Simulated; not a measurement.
Task: Cm55+, configuration [Kr] 4d5. Calculated with a radial shooting solver on a logarithmic mesh with Libxc functionals: Dirac Kohn-Sham, BLYP, spin-unpolarised, spherical densities, finite nucleus; open shells fill j = l - 1/2 first; Fermi nuclear charge, rms radius 5.8153 fm.

Spin-orbit splittings of the eigenvalues, e(l+1/2) - e(l-1/2), with zeta = 2 splitting/(2l+1) and mean radii in bohr:

shell  occ.  splitting (eV)  zeta (eV)  <r> j=l-1/2  <r> j=l+1/2
2p        6            4743       3162      0.04252      0.05329
3p        6               ?          ?       0.1279       0.1463
3d       10           225.9      90.36       0.1257       0.1311
4p        6           370.8      247.2       0.2720       0.2997
4d        5           74.12      29.65       0.2866       0.2940

Estimate the 3p splitting.

Result: 1133 eV (zeta = 755.3 eV).

Run time: the run behind this took 0.1 s of wall time on one thread (processor not recorded).
